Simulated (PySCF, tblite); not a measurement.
Isomers of C10H14, one GFN2-xTB conformer each. Single-point energies are computed at PBE0/pcSseg-1 (PySCF, gas phase, no added dispersion term), electronic only.

```json
{"SMILES": "C1=CCCC(C2CCC2)=C1", "GFN2-xTB relative energy (kcal/mol)": "14.9"}
{"SMILES": "C#C[C@@H]1CC=CCC[C@H]1C", "GFN2-xTB relative energy (kcal/mol)": "39.2"}
{"SMILES": "C=C/C1=C/CC/C=C\\CC1", "GFN2-xTB relative energy (kcal/mol)": "34.4"}
{"SMILES": "C1=CC(C2CCCC2)=CC1", "GFN2-xTB relative energy (kcal/mol)": "0.0"}
```

Conformers: `[CH:1]1=[CH:2][CH2:3][CH2:4][C:5]([CH:6]2[CH2:7][CH2:8][CH2:9]2)=[CH:10]1` with C4–C5–C6–C7 154°, C1–C2–C3–C4 -32°, C2–C3–C4–C5 46°, C3–C4–C5–C6 149°, C5–C6–C7–C8 -136°; `[CH:1]#[C:2][C@@H:3]1[CH2:4][CH:5]=[CH:6][CH2:7][CH2:8][C@H:9]1[CH3:10]` with C2–C3–C4–C5 155°, C3–C4–C5–C6 32°, C5–C6–C7–C8 31°, C6–C7–C8–C9 -82°; `[CH2:1]=[CH:2]/[C:3]1=[CH:4]/[CH2:5][CH2:6]/[CH:7]=[CH:8]\[CH2:9][CH2:10]1` with C1–C2–C3–C4 176°, C3–C4–C5–C6 46°, C4–C5–C6–C7 34°, C5–C6–C7–C8 -88°, C7–C8–C9–C10 44°; `[CH:1]1=[CH:2][C:3]([CH:4]2[CH2:5][CH2:6][CH2:7][CH2:8]2)=[CH:9][CH2:10]1` with C2–C3–C4–C5 54°, C1–C2–C3–C4 180°, C3–C4–C5–C6 145°, C4–C5–C6–C7 6°, C5–C6–C7–C8 -30°.

Q: What does PBE0/pcSseg-1 give for the same structures?

A: 
```tsv
SMILES	PBE0/pcSseg-1 E (Eh)	PBE0/pcSseg-1 (kcal/mol)	GFN2-xTB (kcal/mol)	point group
C1=CC(C2CCCC2)=CC1	-388.93954	0.0	0.0	C1
C1=CCCC(C2CCC2)=C1	-388.91381	16.1	14.9	C1
C=C/C1=C/CC/C=C\CC1	-388.90124	24.0	34.4	C1
C#C[C@@H]1CC=CCC[C@H]1C	-388.87831	38.4	39.2	C1
```

Both levels put the same isomer lowest; measured from each level's own lowest isomer, the values differ by up to 10.4 kcal/mol (C=C/C1=C/CC/C=C\CC1: 34.4 against 24.0). As drawn, the highest has a C≡C bond, which the lowest lacks.

Q: Which frontier levels, dipoles and rotational constants go with these structures?

A: 
| SMILES | HOMO (eV, PBE0/pcSseg-1) | LUMO (eV) | dipole (D) | A, B, C (MHz) |
| --- | --- | --- | --- | --- |
| C1=CC(C2CCCC2)=CC1 | -6.16 | -0.26 | 0.19 | 3562, 785.3, 687.7 |
| C1=CCCC(C2CCC2)=C1 | -5.91 | -0.51 | 0.71 | 3359, 806.0, 688.8 |
| C=C/C1=C/CC/C=C\CC1 | -6.26 | -0.55 | 0.65 | 2159, 1119, 887.1 |
| C#C[C@@H]1CC=CCC[C@H]1C | -7.06 | 0.44 | 0.72 | 2013, 1144, 806.2 |

Q: What happens when harmonic zero-point energies from GFN2-xTB frequencies are added?

A: 
```
                 SMILES  ZPE (kcal/mol)  electronic (kcal/mol)  with ZPE (kcal/mol)
     C1=CC(C2CCCC2)=CC1           132.3                    0.0                  0.0
     C1=CCCC(C2CCC2)=C1           132.1                   16.1                 15.9
    C=C/C1=C/CC/C=C\CC1           131.2                   24.0                 22.9
C#C[C@@H]1CC=CCC[C@H]1C           130.9                   38.4                 37.0
```

The zero-point energies span 1.4 kcal/mol. The order is unchanged.

Wall time of the runs with 24 atoms in the input: PBE0/pcSseg-1 NMR shielding in PySCF (4 runs), 40 s to 1.8 min each. They ran on one thread of various Arm Neoverse and Intel Xeon processors. Each time covers all that its run computed. The hosts were shared with other jobs.
